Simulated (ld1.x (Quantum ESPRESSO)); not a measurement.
## arsenic: RRKJ pseudisation with LDA (PZ), scalar-relativistic reference atom.

* Element: As
* Generator: ld1.x (Quantum ESPRESSO) 7.5
* Type: norm-conserving RRKJ (Kleinman–Bylander form)
* Functional: LDA (PZ)
* Relativity: scalar-relativistic
* Frozen core: [Ar] 3d10
* Valence charge: 5
* Reference configuration: 4s2 4p3
* Partial waves: 4s (bound): rc 1.30 bohr; 4d channel at 0.2 Ry: rc 1.35 bohr; 4p (bound): rc 1.35 bohr
* Local potential: the p channel
* Core correction: none
* rho0: 0.001

All-electron outer shells of the reference configuration (LDA (PZ), scalar-relativistic, ld1.x):

```csv
shell,level (eV),outermost node (bohr),outermost maximum (bohr)
3p,-133.41,0.22,0.52
3d,-40.89,–,0.47
4s,-14.70,0.73,1.61
4p,-5.35,0.78,1.97
```

Task: Does the generator finish with these settings?

Result: No. ld1.x (Quantum ESPRESSO) 7.5 stopped with "compute_chi: n is too large": the Bessel-function wave could not be built (negative determinant in compute_phi), and the routine for χ then failed on it.

Run time: the run behind this lasted 0.1 s of wall time on one thread (processor not recorded).
